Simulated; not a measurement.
All-electron atom: the astatine ion At82+ in [He] 2s1 (the NIST ground configuration). Method: scalar-relativistic Kohn-Sham, exchange-only LDA, spin-polarised, spherical densities, point nucleus; open shells are filled with parallel spins first (spin-orbit coupling, left out, can overturn this in heavy ions); computed with a radial shooting solver on a logarithmic mesh with Libxc functionals.

Unscreened Slater integrals over Kohn-Sham orbitals (hartree). They are taken over the spin-up orbitals. Empty in this configuration: 2p.

F0(2s,2s): 14.676
F0(2s,1s): 20.901
G0(2s,1s): 2.2780
F0(2s,2p): 15.306
G1(2s,2p): 8.7665
F0(1s,1s): 62.791
F0(1s,2p): 22.225
G1(1s,2p): 4.4152
F0(2p,2p): 16.344
F2(2p,2p): 7.7453

The run behind this took 0.05 s of wall time on one thread (processor not recorded).
